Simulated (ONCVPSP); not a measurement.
**Pseudopotential generation for gold: ONCV, Wu-Cohen, scalar-relativistic.**

The input file (ONCVPSP 4.0.1):

```
# ATOM AND REFERENCE CONFIGURATION
# atsym  z   nc   nv     iexc    psfile
  Au 79.00   10    4  -118130      upf
#
#   n    l    f
    1    0    2.00
    2    0    2.00
    2    1    6.00
    3    0    2.00
    3    1    6.00
    3    2   10.00
    4    0    2.00
    4    1    6.00
    4    2   10.00
    4    3   14.00
    5    0    2.00
    5    1    6.00
    5    2    9.00
    6    0    2.00
#
# PSEUDOPOTENTIAL AND OPTIMIZATION
# lmax
    2
#
#   l,   rc,      ep,       ncon, nbas, qcut
    0    1.25    0.00    5    8    9.50
    1    1.35    0.00    4    8    9.30
    2    1.70    0.00    4    9   10.90
#
# LOCAL POTENTIAL
# lloc, lpopt,  rc(5),   dvloc0
    4    5    1.05    2.00
#
# VANDERBILT-KLEINMAN-BYLANDER PROJECTORs
# l, nproj, debl
    0    2    2.20
    1    1    2.70
    2    2    3.00
#
# MODEL CORE CHARGE
# icmod, fcfact, rcfact
    3    1.75    1.70
#
# LOG DERIVATIVE ANALYSIS
# epsh1, epsh2, depsh
   -6.00    5.00    0.04
#
# OUTPUT GRID
# rlmax, drl
    6.00    0.01
#
# TEST CONFIGURATIONS
# ncnf
    4
# nvcnf
#   n    l    f
    4
    5    0    2.00
    5    1    6.00
    5    2   10.00
    6    0    1.00
#
    4
    5    0    2.00
    5    1    6.00
    5    2   10.00
    6    0    0.00
#
    4
    5    0    2.00
    5    1    6.00
    5    2    9.00
    6    0    0.00
#
    4
    5    0    2.00
    5    1    5.00
    5    2   10.00
    6    0    1.00
#
```

Command:

```bash
oncvpsp.x < Au.dat > Au.out
```

The program printed (shortened: citation, most of the input echo, consistency checks and plot data are left out):

```
ONCVPSP  (Optimized Norm-Conservinng Vanderbilt PSeudopotential)
scalar-relativistic version 4.0.1

#   n    l    f        energy (Ha)
    1    0    2.00    -2.9687869E+03
    2    0    2.00    -5.2388879E+02
    2    1    6.00    -4.5290304E+02
    3    0    2.00    -1.2373135E+02
    3    1    6.00    -1.0314572E+02
    3    2   10.00    -8.1160651E+01
    4    0    2.00    -2.6936629E+01
    4    1    6.00    -2.0187213E+01
    4    2   10.00    -1.2087305E+01
    4    3   14.00    -3.0952711E+00
    5    0    2.00    -4.0924553E+00
    5    1    6.00    -2.2988093E+00
    5    2    9.00    -3.2937460E-01
    6    0    2.00    -2.4698694E-01

Reference configufation results
  iterations    25
  all-electron total energy (Ha)   -1.90105519D+04

Begin loop to  construct optimized pseudo wave functions
and semi-local pseudopoentials for all angular momenta

Calculating optimized projector #   1

 for l=   0

    Fraction of norm inside rc  0.865210
    Optimizing pswf for qcut=   9.51 a_B^-1,  ecut=  45.25 Ha
    Residual kinetic energy error=  2.28D-04 Ha
 ERROR pspot:  first pseudo wave function has node,          program will stop
 ERROR pspot: try changing psp parameters for this l
```

The run stopped because the optimised pseudo-wave of the first projector has a node, so the radial equation cannot be inverted for a potential.

The run took about 0.18 s on one core of a shared server CPU.
